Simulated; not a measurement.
Input (B3LYP-D3(BJ)/def2-TZVP):

Input:
```yaml
crystal:
  periodic: [false, false, false]
  atoms:
    - {symbol: B, position_ang: [0.46872712, -0.11419812, -0.35255247]}
    - {symbol: H, position_ang: [0.22973033, -0.49311382, 0.95207054]}
    - {symbol: H, position_ang: [-0.62427282, 0.63997302, -0.58774828]}
basis:
  gaussian:
    orbitals: def2-TZVP
hamiltonian:
  xc: b3lyp
  dispersion: d3bj
total_charge: -1
relax: {f_tol: 0.002, max_steps: 150}
```

End of the output:

```
reference -706.05481929 eV, -25.9470360277 hartree; 4, 4 occupied and 39, 39 virtual orbitals, 257 factors
relax step   3: F+E_penalty+E_count = -706.08199558 eV  Δ(F+E_penalty+E_count) = -4.179e-2 eV  max|allowed force component| = 1.338e-1 eV/Å  Δτ_max = 0.0449 Å  (26 SCF iters, accepted)
these checks for a lower state are left out or cut short: starts, cluster_reference, orbital_swaps, neighbouring_geometries, increment
integrals: 0.00 GiB planned
257 factors; their error is unknown
mean field: 0.07 GiB planned
mean field evaluation 32: about -706.0577 eV, gradient 1.1e-1 eV
mean field -706.05769775 eV, -25.9471418094 hartree, gradient 1.5e-5 eV, S^2 0.000000; 0 other end points of the search recorded, 0 dependent functions left out
the calculation of the forces begins
reference -706.05788665 eV, -25.9471487512 hartree; 4, 4 occupied and 39, 39 virtual orbitals, 257 factors
relax step   4: F+E_penalty+E_count = -706.08502596 eV  Δ(F+E_penalty+E_count) = -3.030e-3 eV  max|allowed force component| = 2.776e-2 eV/Å  Δτ_max = 0.0145 Å  (26 SCF iters, accepted)
these checks for a lower state are left out or cut short: starts, cluster_reference, orbital_swaps, neighbouring_geometries, increment
integrals: 0.00 GiB planned
257 factors; their error is unknown
mean field: 0.07 GiB planned
mean field -706.05778592 eV, -25.9471450494 hartree, gradient 1.1e-5 eV, S^2 0.000000; 0 other end points of the search recorded, 0 dependent functions left out
the calculation of the forces begins
reference -706.05797493 eV, -25.9471519954 hartree; 4, 4 occupied and 39, 39 virtual orbitals, 257 factors
relax step   5: F+E_penalty+E_count = -706.08512097 eV  Δ(F+E_penalty+E_count) = -9.501e-5 eV  max|allowed force component| = 1.278e-3 eV/Å  Δτ_max = 0.0032 Å  (21 SCF iters, accepted)
integrals: 0.00 GiB planned
257 factors; their error is unknown
mean field: 0.07 GiB planned
mean field -706.05778592 eV, -25.9471450494 hartree, gradient 1.6e-5 eV, S^2 0.000000; 1 other end points of the search recorded, 0 dependent functions left out
the calculation of the forces begins
reference -706.05797493 eV, -25.9471519954 hartree; 4, 4 occupied and 39, 39 virtual orbitals, 257 factors
Total energy: -706.08530998 eV, -25.9481565398 hartree
Atom 0 at     0.430746    -0.107570    -0.311906 Å, force    -0.001277     0.000452     0.000796 eV/Å
Atom 1 at     0.219378    -0.453759     0.869521 Å, force     0.000186     0.000310    -0.001052 eV/Å
Atom 2 at    -0.575939     0.593989    -0.545846 Å, force     0.001091    -0.000762     0.000256 eV/Å
Dipole moment:    -0.490933     0.143225     0.381896 e Å
```
